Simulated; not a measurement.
Reactions of AlBrH₃NO, SMILES `[NH2][Al]([OH])[Br]`.

Gas-phase electronic energies from the program, PBE0-D4/def2-TZVP geometries. CCSD(T)/CBS is the MP2 limit (def2-TZVPP, def2-QZVPP) plus CCSD(T) − MP2 in def2-TZVPP, frozen cores. This one scheme is used for every species. Double bonds are as drawn, so ΔE can hold a change between cis and trans. DFT in def2-TZVPP. B3LYP here is the variant with VWN-RPA as its local correlation; programs differ in this. For Br, Ge outer-core shells are correlated without core-valence functions, which leaves a few kJ/mol of doubt a bond. Scalar relativity is left out up to krypton. One conformer a species, not always the lowest. Close contacts that the SMILES don't draw, and that count in the energies: Br···B 2.28 Å in `BC(F)Br`.

```
                                                                            reaction  CCSD(T)/CBS(def2) (kcal/mol)
                 `[NH2][Al]([OH])[Br]` + `BC(F)F` → `[NH2][Al]([OH])[F]` + `BC(F)Br`                             ?
          `[NH2][Al]([OH])[Br]` + `C/C=C/C=O` → `[NH2][Al]([OH])[CH]=O` + `C/C=C/Br`                          58.5
            `[NH2][Al]([OH])[Br]` + `CC(O)(O)F` → `[NH2][Al]([F])[Br]` + `CC(O)(O)O`                             ?
              `[NH2][Al]([OH])[Br]` + `CB(C)CCl` → `[NH2][Al]([Cl])[Br]` + `CB(C)CO`                           1.5
`[NH2][Al]([OH])[Br]` + `CN[SiH2][SiH3]` → `C[NH][Al]([NH2])[OH]` + `[SiH3][SiH2]Br`                           7.0
             `[NH2][Al]([OH])[Br]` + `C1[SiH2]S1` → `[NH2][AlH][Br]` + `OC1[SiH2]S1`                             ?
         `[NH2][Al]([OH])[Br]` + `C[O][GeH3]` → `C[O][Al]([OH])[Br]` + `[NH2][GeH3]`                          -4.3
      `[NH2][Al]([OH])[Br]` + `O[SiH2][SiH3]` → `[NH2][AlH][OH]` + `O[SiH2][SiH2]Br`                          15.5
                       `[NH2][Al]([OH])[Br]` + CH₃NH₂ → `C[NH][Al]([NH2])[OH]` + HBr                          19.9
                         `[NH2][Al]([OH])[Br]` + `FBF` → `[OH][Al]([F])[Br]` + `NBF`                         -15.2
```

Q: Fill in the missing values. (An estimate is asked.)

A: the program gave: `[NH2][Al]([OH])[Br]` + `BC(F)F` → `[NH2][Al]([OH])[F]` + `BC(F)Br`: -16.1 kcal/mol; `[NH2][Al]([OH])[Br]` + `CC(O)(O)F` → `[NH2][Al]([F])[Br]` + `CC(O)(O)O`: -8.8 kcal/mol; `[NH2][Al]([OH])[Br]` + `C1[SiH2]S1` → `[NH2][AlH][Br]` + `OC1[SiH2]S1`: +52.5 kcal/mol.

Largest T1 diagnostic: 0.014, for `[NH2][Al]([OH])[CH]=O`.

Wall times of runs on species here (2 to 14 atoms): PBE0-D4/def2-TZVPP single point (30 runs), 0.45 to 4.8 s each on 2 to 4 threads; MP2/def2-QZVPP single point (24 runs), 4.9 to 49 s each on 2 to 4 threads; PBE0-D4/def2-TZVP relaxation (30 runs), 2.5 s to 1.7 min each on 2 to 4 threads, plus one NVIDIA H100 GPU for one of the runs; PBE0-D4/def2-TZVP vibrational analysis (24 runs), 3.5 s to 3 min each on 2 to 4 threads. They ran on various AMD EPYC, Arm Neoverse and Intel Xeon processors (where recorded). Some hosts and some GPUs were shared with other jobs. The program was a development build.
